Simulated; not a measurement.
Values are calculated unless marked as measured or tabulated.
Species: the californium ion Cf7+. Configuration: [Rn] 5f5. Code: a radial shooting solver on a logarithmic mesh with Libxc functionals. Model: scalar-relativistic Kohn-Sham, SCAN, spin-unpolarised, spherical densities, finite nucleus; meta-GGA in the generalised Kohn-Sham scheme; Fermi nuclear charge, rms radius 5.84 fm (estimated from 0.836 A^(1/3) + 0.57 fm).

Normalised radial functions P(r) = r R(r), r in bohr:

| r | 5f |
|---|---|
| 0.0009127 | 0.0000 |
| 0.001406 | 0.0000 |
| 0.002165 | 0.0000 |
| 0.003336 | 0.0000 |
| 0.005138 | 0.0000 |
| 0.007914 | 0.0001 |
| 0.01219 | 0.0005 |
| 0.01878 | 0.0021 |
| 0.02892 | 0.0090 |
| 0.04455 | 0.0343 |
| 0.06808 | 0.1100 |
| 0.1049 | 0.2864 |
| 0.1615 | 0.5284 |
| 0.2488 | 0.5487 |
| 0.3832 | -0.0038 |
| 0.5903 | -0.8363 |
| 0.9093 | -1.0917 |
| 1.401 | -0.6604 |
| 2.157 | -0.1889 |
| 3.323 | -0.0181 |

5f: eigenvalue -103.99 eV, 1 radial node at r = 0.382 bohr, <r> = 0.986 bohr, 90 % of the charge inside 1.50 bohr.

Run time: the run behind this needed 0.2 s of wall time on one thread (processor not recorded).
